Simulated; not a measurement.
C$_{3}$H$_{8}$Ge (`C/C=[CH]/[GeH3]`), relaxed with RKS PBE0-D4/def2-TZVP from a PBE-D4/def2-SVP geometry. The force threshold is 0.005 eV/Å; the program also tests the step.

The species carries charge 0 and has multiplicity 1.

Start:

```xyz
12

C    -2.002    0.173   -0.727
C    -0.761   -0.082    0.075
C     0.503    0.169   -0.326
Ge    2.067   -0.190    0.774
H    -2.683    0.872   -0.195
H    -2.580   -0.766   -0.874
H    -1.774    0.600   -1.724
H    -0.925   -0.509    1.084
H     0.664    0.605   -1.331
H     3.018   -1.205    0.077
H     1.596   -0.779    2.132
H     2.878    1.112    1.034
```

```tsv
step	energy (eV)	largest force (eV/Å)	largest move (Å)
1	-59749.0478	0.624	0.000
2	-59749.0913	0.146	0.031
3	-59749.0915	0.099	0.037
4	-59749.0945	0.030	0.026
5 (rejected)	-59749.0944	0.059	0.003
6	-59749.0945	0.006	0.001
7	-59749.0945	0.001	0.002
```

End:

```xyz
12

C    -1.984    0.173   -0.720
C    -0.751   -0.081    0.078
C     0.492    0.166   -0.326
Ge    2.046   -0.188    0.767
H    -2.652    0.864   -0.196
H    -2.549   -0.753   -0.868
H    -1.749    0.594   -1.699
H    -0.912   -0.503    1.070
H     0.642    0.589   -1.319
H     2.989   -1.190    0.076
H     1.580   -0.774    2.111
H     2.845    1.103    1.025
```

It took 27 s on 4 threads of an Arm Neoverse V1 on a shared host, with 0.48 GiB of host memory at the peak.
